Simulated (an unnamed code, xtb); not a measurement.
One start, two levels: Si(Me)2(OMe)2, start shape: square planar, trans C/O, C/O.

```xyz
19

C      1.9461    -1.1941    -0.0462
O      1.1709    -0.0492    -0.2433
Si    -0.3861     0.2333     0.1861
C     -0.2861    -1.1615     1.4664
C     -2.2004     0.5624     0.6865
O     -0.4718     1.4281    -0.9106
C      0.4000     1.7164    -1.9664
H      2.9204    -1.0172    -0.5013
H      1.4839    -2.0683    -0.5127
H      2.0766    -1.3954     1.0196
H      0.3086    -1.9887     1.0923
H     -1.2671    -1.5498     1.7151
H      0.1721    -0.8129     2.3861
H     -2.8827     0.3302    -0.1283
H     -2.3557     1.6029     0.9548
H     -2.5005    -0.0382     1.5408
H     -0.0258     2.5487    -2.5286
H      1.3826     1.9988    -1.5821
H      0.5152     0.8545    -2.6282
```
Charge 0, spin multiplicity 1.

With GFN2-xTB in xtb the first stationary point (minimum) lies 52.1 kcal/mol below the start; the intended bonds are there, in a shape that is tetrahedral; point group C1.

What does B3LYP (VWN5)/def2-SVP, restricted in the unnamed code give from the same start?

The same connectivity: the first stationary point (minimum) lies 78.7 kcal/mol below the start; the intended bonds are there, in a shape that is tetrahedral; point group C2.
Bond lengths (Å): C1–O2 1.408, C1–H8 1.103, C1–H9 1.106, C1–H10 1.107, O2–Si3 1.674, Si3–C4 1.871, Si3–C5 1.871, Si3–O6 1.674, C4–H11 1.102, C4–H12 1.102, C4–H13 1.102, C5–H14 1.102, C5–H15 1.102, C5–H16 1.102 (the first ones only); angles (°): O2–C1–H8 108.9, O2–C1–H9 112.3, O2–C1–H10 112.0, H8–C1–H9 108.0, H8–C1–H10 107.7, H9–C1–H10 107.8, C1–O2–Si3 126.0, O2–Si3–C4 111.8, O2–Si3–C5 104.9, O2–Si3–O6 109.9, C4–Si3–C5 113.6, C4–Si3–O6 104.9, C5–Si3–O6 111.8, Si3–C4–H11 111.2 (the first ones only).  Bonds are judged by distance (1.2 times the sum of covalent radii, 1.32 for bridging hydrogen, 1.5 where pieces are held stiffly; atoms across a flat four-ring of two O, N, S or halogen bridges, and doubly bridged s-block atoms, are not joined).
